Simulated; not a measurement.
Program: an electronic-structure code.

Input:

```yaml
crystal:
  periodic: [false, false, false]
  atoms:
    - { symbol: Ge, position_ang: [-0.042445, -0.027381, 0.188356] }
    - { symbol: C, position_ang: [0.102179, 0.204325, 2.179612] }
    - { symbol: H, position_ang: [-0.778674, 0.574497, 2.663084] }
    - { symbol: H, position_ang: [0.19411, -0.696889, 2.726157] }
    - { symbol: H, position_ang: [0.899205, 0.832778, 2.456702] }
    - { symbol: Cl, position_ang: [1.825127, 0.344384, -0.93492] }
    - { symbol: H, position_ang: [-1.240559, 0.745635, -0.41551] }
    - { symbol: O, position_ang: [-0.624423, -1.640375, -0.183897] }
    - { symbol: H, position_ang: [-0.674098, -2.382487, 0.38323] }
basis:
  gaussian: { orbitals: def2-SVP }
hamiltonian:
  xc: hf
md:
  timestep: 0.5
  n_steps: 25
  ensemble: nvt
  temperature: 500.0
  initial_velocities: maxwell_boltzmann
  seed: 41859
  friction: 0.005
```

Command:

```bash
$ dft run input.yaml --threads 1 --pin off --max-ram 2048MiB --backend cpu --events-out ev --progress --plain --runs-dir out
```

Task: What happens when this is run?

Result: The input was rejected before any iteration.

```
Error: YAML parse error: error: line 20 column 13: unknown variant `nvt`, expected one of nve, nve_milne, nvt_langevin, nvt_nose_hoover, npt_langevin
  --> <input>:20:13
   |
18 |   timestep: 0.5
19 |   n_steps: 25
20 |   ensemble: nvt
   |             ^ unknown variant `nvt`, expected one of nve, nve_milne, nvt_langevin, nvt_nose_hoover, npt_langevin
21 |   temperature: 500.0
22 |   initial_velocities: maxwell_boltzmann
```

Timing: the run behind this (9 atoms in its input) lasted 0.03 s of wall time on one thread of Arm Neoverse N1. The host was shared with other jobs. The program was a development build.
